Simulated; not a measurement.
Reactions of Cl2H5NSi2, SMILES `Cl[SiH2]N[SiH2]Cl`.

Isolated molecules relaxed with PBE0-D4/def2-TZVP; ΔE leaves out vibrations. CCSD(T)/CBS adds triple-zeta CCSD(T) − MP2 to the extrapolated MP2 energy (def2 sets, frozen cores). This one scheme is used for every species, atoms too. Open shells (•) are unrestricted, without spin–orbit coupling. Spin–orbit coupling would lower the free atoms: a little for Cl, F. One conformer a species, not always the lowest.

Question: Order these by ΔE at CCSD(T)/CBS, lowest first. (An estimate is asked.)
A. `Cl[SiH2]N[SiH2]Cl` + Cl• → `Cl[SiH]N[SiH2]Cl`• + HCl
B. `Cl[SiH2]N[SiH2]Cl` + NH₃ → `N[SiH2]N[SiH2]Cl` + HCl
C. `Cl[SiH2]N[SiH2]Cl` + H₂ → `[SiH3]N[SiH2]Cl` + HCl
D. `Cl[SiH2]N[SiH2]Cl` + F• → `Cl[SiH]N[SiH2]Cl`• + H–F
E. `Cl[SiH2]N[SiH2]Cl` + `C[CH2][Al]([OH])[Cl]` → `[OH][Al]([Cl])[SiH2]Cl` + `CCN[SiH2]Cl`
F. `Cl[SiH2]N[SiH2]Cl` + CH₄ → `C[SiH2]N[SiH2]Cl` + HCl
G. `Cl[SiH2]N[SiH2]Cl` → Cl• + `[SiH2]N[SiH2]Cl`•
H. `Cl[SiH2]N[SiH2]Cl` → H• + `Cl[SiH]N[SiH2]Cl`•

Answer: D (-180.6 kJ/mol), A (-35.2 kJ/mol), B (+44.5 kJ/mol), C (+89.8 kJ/mol), F (+109.0 kJ/mol), E (+127.0 kJ/mol), H (+415.4 kJ/mol), G (+486.8 kJ/mol).

Largest T1 diagnostic: 0.013, for `[SiH2]N[SiH2]Cl`•.

Wall times of runs on species here: PBE0-D4/def2-TZVP vibrational analysis (12 runs), 0.15 s to 4.1 min each. They ran on 2 to 4 threads of various AMD EPYC, Arm Neoverse and Intel Xeon processors (where recorded). Some shared hosts; development build.
